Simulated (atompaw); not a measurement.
antimony (Sb): PAW (atompaw) pseudisation with PBE, scalar-relativistic reference atom.

atompaw 4.2.0.5 input, output lines left out:

```
Sb 51
GGA-PBE scalarrelativistic loggrid 1500 logderivrange -3 5 201
5 5 4 0 0 0
5 0 1.5
5 1 3.5
0 0 0
c
c
c
c
v
c
c
c
v
c
c
2
2.40 2.25 2.25 1.70
y
-0.15
n
y
0.4
n
y
0.4
y
2.65
n
custom polynom vanderbiltortho sinc
3 0 vpsmatchnc
2.25
2.40
2.40
2.40
2.40
2.40
```

All-electron outer shells of the reference configuration (PBE, scalar-relativistic, ld1.x):

```tsv
shell	level (eV)	outermost node (bohr)	outermost maximum (bohr)
4p	-102.53	0.39	0.76
4d	-34.22	0.38	0.84
5s	-13.24	0.95	1.88
5p	-5.12	1.04	2.32
```

What the tests gave:

```
Cutoffs needed                                           : 10 Ry and 12 Ry (the cutoffs (Ry, on a coarse ladder) from which the occupation-weighted sum of valence levels, in a spherical-Bessel basis at the reference potential, stays within 10 and 1 mRy of its value at 400 Ry)
Ghost test                                               : ghost states, extra bound levels that the all-electron valence spectrum of the same l lacks: p at -156.0 eV, s at -89.2 eV, d at -27.6 eV; a true bound ghost makes a file unfit for plane-wave use (spherical-Bessel basis up to 400 Ry, 20 bohr box)
Lowest eigenvalue of the overlap operator                : 0.07 (s channel)
Overlap eigenvalues printed by atompaw (projector basis) : 0.0174, 0.334, 0.783, 2.55e+03, 6.5e+03, 4.25e+04
Share of each valence orbital outside the PAW sphere     : 5s 35 %, 5p 62 %
```

Generation and tests took about 5.9 s on one core of a shared server CPU.
